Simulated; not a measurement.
Basis sets compared for cis-[TiBr2(acac)2]- (C10H14Br2O4Ti⁻). Total charge -1; doublet. Geometry r2SCAN-D4/def2-SVP. The program on 4 threads of AMD EPYC 7R13 on a shared host and a share (37 GiB) of an NVIDIA H100 80GB HBM3; times are rough, and most runs start from earlier orbitals.

```xyz
31

Br    2.344    1.541    2.402
Br    2.361    2.526   -1.291
C    -1.052   -0.293    1.968
C    -1.523   -1.550    2.658
C    -1.783    0.908    2.100
C    -1.389    2.099    1.472
C    -2.183    3.367    1.651
C     2.248   -1.357   -1.268
C     3.424   -2.294   -1.358
C     1.228   -1.387   -2.231
C     0.121   -0.512   -2.187
C    -0.953   -0.590   -3.244
O     0.014   -0.405    1.288
O    -0.351    2.207    0.735
O     2.270   -0.548   -0.279
O    -0.050    0.373   -1.293
Ti    1.111    0.960    0.264
H    -2.494   -1.426    3.158
H    -1.587   -2.368    1.921
H    -0.768   -1.854    3.403
H    -2.687    0.911    2.713
H    -3.069    3.228    2.288
H    -2.494    3.748    0.665
H    -1.529    4.135    2.095
H     3.361   -2.975   -2.219
H     4.348   -1.697   -1.428
H     3.498   -2.881   -0.428
H     1.294   -2.115   -3.044
H    -0.812   -1.432   -3.937
H    -0.959    0.352   -3.818
H    -1.939   -0.670   -2.757
```

Single mean-field runs in def2-TZVP are fitted with def2-universal-jkfit. At PBE-D4/def2-SVP, PBE-D4/def2-TZVP the highest occupied level of the charge -1 doublet lies above zero (up to 0.37 eV). The electron is either unbound and held by the finite basis, or the level is raised by self-interaction error. Another isomer (doublet) lies 0.24 eV lower at PBE0-D4/def2-TZVP; other spin states weren't run for this one.

| level | functions | energy (Eh) | HOMO (eV) | LUMO (eV) | wall time |
| --- | --- | --- | --- | --- | --- |
| PBE-D4/def2-SVP | 361 | -6685.5356 | 0.37 | 0.88 | 4.6 s |
| PBE0-D4/def2-SVP | 361 | -6685.7596 | -1.03 | 1.80 | 6 s |

Question: Estimate the rows for PBE-D4/def2-TZVP (with forces), PBE0-D4/def2-TZVP.

Answer: 
| level | functions | energy (Eh) | HOMO (eV) | LUMO (eV) | wall time |
| --- | --- | --- | --- | --- | --- |
| PBE-D4/def2-TZVP (with forces) | 659 | -6687.0413 | 0.10 | 0.63 | 4.6 s |
| PBE0-D4/def2-TZVP | 659 | -6687.2548 | -1.19 | 1.59 | 6.5 s |
